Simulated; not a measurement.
Reactions of CH$_{7}$BOSSi, SMILES `CSBO[SiH3]`.

Computed with an electronic-structure code on PBE0-D4/def2-TZVP structures; ΔE is electronic, products minus reactants. CCSD(T)/CBS is the MP2 limit (def2-TZVPP, def2-QZVPP) plus CCSD(T) − MP2 in def2-TZVPP, frozen cores. DFT in def2-TZVPP. For Ge, Se outer-core shells are correlated without core-valence functions, which leaves a few kJ/mol of doubt a bond. Scalar relativity is left out up to krypton. Each species was taken in one conformer, which may not be the lowest.

```json
{"reaction": "`CSBO[SiH3]` + `C[SiH](O)S` → `CO[SiH](C)S` + `[SiH3]OBS`", "CCSD/CBS(def2) (kcal/mol)": "11.4", "MP2/CBS(def2) (kcal/mol)": "13.4", "ωB97X-V (kcal/mol)": "10.6", "CCSD(T)/CBS(def2) (kcal/mol)": "11.8"}
{"reaction": "`CSBO[SiH3]` + `OC(O)=S` → `OC(=S)O[SiH3]` + `CSBO`", "CCSD/CBS(def2) (kcal/mol)": "-1.3", "MP2/CBS(def2) (kcal/mol)": "-1.9", "ωB97X-V (kcal/mol)": "-1.7", "CCSD(T)/CBS(def2) (kcal/mol)": "-1.6"}
{"reaction": "`CSBO[SiH3]` + `N=C(N)[SeH]` → `N=C(N)[Se][SiH3]` + `CSBO`", "CCSD/CBS(def2) (kcal/mol)": "6.8", "MP2/CBS(def2) (kcal/mol)": "5.3", "ωB97X-V (kcal/mol)": "6.3", "CCSD(T)/CBS(def2) (kcal/mol)": "6.0"}
{"reaction": "`CSBO[SiH3]` + `[OH][GeH]([F])[SH]` → `[OH][GeH]([F])[S][SiH3]` + `CSBO`", "CCSD/CBS(def2) (kcal/mol)": "6.9", "MP2/CBS(def2) (kcal/mol)": "5.6", "ωB97X-V (kcal/mol)": "6.0", "CCSD(T)/CBS(def2) (kcal/mol)": "6.2"}
{"reaction": "`CSBO[SiH3]` + `[OH][Al]([F])[SH]` → `[F][Al]([SH])[O][SiH3]` + `CSBO`", "CCSD/CBS(def2) (kcal/mol)": "-5.3", "MP2/CBS(def2) (kcal/mol)": "-4.6", "ωB97X-V (kcal/mol)": "-5.4", "CCSD(T)/CBS(def2) (kcal/mol)": "-4.9"}
```

Largest T1 diagnostic: 0.016, for `OC(O)=S`.

Wall-clock times of runs on species here (6 to 13 atoms): PBE0-D4/def2-TZVPP single point (13 runs), 1.2 to 14 s each on 2 to 4 threads, plus one NVIDIA H100 GPU for one of the runs; PBE0-D4/def2-TZVP vibrational analysis (9 runs), 34 s to 2.8 min each on 2 to 4 threads. They ran on various AMD EPYC, Arm Neoverse and Intel Xeon processors (where recorded). Some hosts and some GPUs were shared, and the program was a development build.
